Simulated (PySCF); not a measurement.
# Computed vibrations of Eu(CH3)3

Eu(CH3)3 (singlet in the valence; each metal's 4f electrons, 6 of them, lie in its core potential, out of spins and levels). PySCF 2.14.0, RKS PBE, Eu lcecp-1-SVP with ECP52, C def2-SVP, H def2-SVP; non-relativistic Hamiltonian with scalar-relativistic core potentials where named; density fitting; no spin-orbit coupling. Central differences of gradients.

```xyz
13

Eu    0.0000    0.0000    0.0000
C     2.4283   -0.0229    0.0000
H     2.8528    0.5161   -0.8835
H     2.8528    0.5161    0.8835
H     2.9054   -1.0316    0.0000
C    -1.1943    2.1144    0.0000
H    -1.8734    2.2125   -0.8835
H    -1.8734    2.2125    0.8835
H    -0.5593    3.0320    0.0000
C    -1.2340   -2.0915    0.0000
H    -0.9794   -2.7287   -0.8835
H    -0.9794   -2.7287    0.8835
H    -2.3461   -2.0004    0.0000
```

Run from Python with OMP_NUM_THREADS=2. Where DIIS fails, smearing, a level shift and second-order steps follow.
It took 110 s on 2 threads of Arm Neoverse V1 (shared host).

Task: What are the harmonic wavenumbers and infrared intensities?

Result: Modes are labelled in C3h; negative numbers are unstable modes, those under 60 cm⁻¹ near the noise; a finer grid moves soft modes by up to 10 cm⁻¹.
| cm⁻¹ | km/mol | symmetry |
| --- | --- | --- |
| -101 | – | a'' |
| -20 | – | e'' |
| -20 | – | e'' |
| -11 | – | a'' |
| 97 | 0.3 | e' |
| 97 | 0.3 | e' |
| 297 | 120.5 | a'' |
| 304 | 0.0 | e'' |
| 304 | 0.0 | e'' |
| 320 | 0.0 | a' |
| 374 | 56.8 | e' |
| 374 | 56.8 | e' |
| 410 | 0.0 | a' |
| 479 | 78.4 | e' |
| 479 | 78.4 | e' |
| 1100 | 7.3 | e' |
| 1100 | 7.3 | e' |
| 1104 | 0.0 | a' |
| 1357 | 3.1 | e' |
| 1357 | 3.1 | e' |
| 1357 | 0.0 | a' |
| 1359 | 1.4 | a'' |
| 1362 | 0.0 | e'' |
| 1362 | 0.0 | e'' |
| 2896 | 14.4 | e' |
| 2896 | 14.4 | e' |
| 2898 | 0.0 | a' |
| 2973 | 0.0 | e'' |
| 2973 | 0.0 | e'' |
| 2974 | 86.4 | a'' |
| 2997 | 0.0 | a' |
| 2998 | 30.8 | e' |
| 2998 | 30.8 | e' |

Task: Is this a minimum?

Result: No: 1 unstable (and 3 more above −25 cm⁻¹, within the noise); the lowest moves the atoms so:
```
Eu   0.00  0.00 -0.06
C    0.00  0.00  0.21
H   -0.01 -0.21  0.07
H    0.01  0.21  0.07
H    0.00  0.00  0.43
C    0.00  0.00  0.21
H    0.19  0.10  0.07
H   -0.19 -0.10  0.07
H    0.00  0.00  0.43
C    0.00  0.00  0.21
H   -0.18  0.11  0.07
H    0.18 -0.11  0.07
H    0.00  0.00  0.43
```

An lcecp potential fixes the number of 4f electrons, so in runs with it no electron can move into or out of that shell.
